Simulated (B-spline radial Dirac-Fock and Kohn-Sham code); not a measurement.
**Magnetic form factor of the 6d shell of Bh**

System: atomic bohrium, configuration 1s2 2s2 2p6 3s2 3p6 3d10 4s2 4p6 4d10 4f14 5s2 5p6 5d10 5f14 6s2 6p6 6d5 7s1 7p1 (not the ground configuration).

Calculated with an atomic code on a B-spline grid, using Dirac-Fock densities. ⟨j_K⟩ is the integral of the 6d radial density with the spherical Bessel function j_K(4πsr), s = sin θ/λ.

```
s (Å⁻¹)     ⟨j0⟩     ⟨j2⟩     ⟨j4⟩
      0   1.0000   0.0000   0.0000
   0.05   0.9081   0.0359   0.0006
   0.07   0.8285   0.0656   0.0022
   0.08   0.7826   0.0820   0.0035
    0.1   0.6832   0.1157   0.0077
   0.13   0.5274   0.1623   0.0179
   0.16   0.3801   0.1973   0.0323
   0.21   0.1824   0.2217   0.0611
   0.26   0.0557   0.2087   0.0877
   0.33  -0.0242   0.1560   0.1096
   0.41  -0.0354   0.0876   0.1099
   0.52  -0.0079   0.0224   0.0830
   0.65   0.0165  -0.0056   0.0428
   0.82   0.0176  -0.0025   0.0088
   1.02   0.0049   0.0081  -0.0021
   1.29  -0.0023   0.0086   0.0024
```

Radial moments of the shell: ⟨r²⟩ = 5.262, ⟨r⁴⟩ = 51.66, ⟨r⁶⟩ = 906.4 in powers of bohr.
